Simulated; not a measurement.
C4H7FO3Ti (`[CH3][Ti-]1([OH])([F])[O]C=CC=[O+]1`). Charge 0, multiplicity 1.

Z-matrix (Å, degrees):
```
Ti
F 1 1.776
C 1 3.020 2 105.0
C 1 2.069 2 93.7 3 120.7
C 1 3.052 2 150.2 3 15.6
O 1 1.792 2 101.8 3 -127.6
O 1 1.995 2 87.8 3 -3.4
O 1 2.047 2 165.3 3 39.3
H 1 2.473 2 83.3 3 -127.2
C 3 1.383 1 97.5 2 168.6
H 3 1.095 1 143.7 2 -12.1
H 4 1.096 1 106.5 2 -83.7
H 4 1.092 1 108.7 2 33.9
H 4 1.090 1 111.6 2 156.6
H 5 1.097 1 145.5 2 160.9
H 10 1.080 3 119.9 1 179.9
```

**Question.** List the harmonic frequencies (cm⁻¹, unscaled) at PBE0-D4/def2-TZVP. (Best estimate.)

**Answer.** The calculation gave: 61, 61, 113, 125, 181, 205, 214, 227, 283, 292, 306, 315, 433, 446, 507, 509, 538, 593, 626, 715, 781, 802, 931, 1014, 1052, 1060, 1140, 1154, 1365, 1414, 1419, 1423, 1501, 1554, 1696, 3030, 3067, 3083, 3128, 3168, 3246, 3909.

**Question.** Is this a minimum?

**Answer.** Yes, all 42 modes are real.

**Question.** Give the ideal-gas thermochemistry at 298.15 K and 1 bar (rigid rotor, harmonic oscillator; point group C1, symmetry number 1).

**Answer.** Zero-point energy 285.2 kJ/mol; H(298) − E = 318.5 kJ/mol; entropy 441.8 J/(mol·K), of which translation 172.9, rotation 123.5, vibration 145.4; G(298) − E = 186.8 kJ/mol. Modes under 100 cm⁻¹ are hindered rotations or soft bends, so the harmonic entropy is rough.

**Question.** And at 400, 500, 600, 800 and 1000 K?

**Answer.** 
```csv
T (K),H − E (kJ/mol),S (J/mol/K),G − E (kJ/mol)
400,338.4,499.1,138.8
500,360.8,548.9,86.4
600,385.3,593.6,29.2
800,439.4,671.1,-97.5
1000,498.3,736.8,-238.4
```

**Question.** Rotational constants (cm⁻¹)?

**Answer.** 0.068, 0.03474, 0.03005.

Wall-clock times of runs on this molecule (16 atoms): PBE0-D4/def2-TZVP relaxation, 36 s; PBE0-D4/def2-TZVP vibrational analysis, 3.3 min. They ran on one NVIDIA H100 GPU, with 4 threads of AMD EPYC 7R13. The hosts and some GPUs were shared with other jobs. The program was a development build.
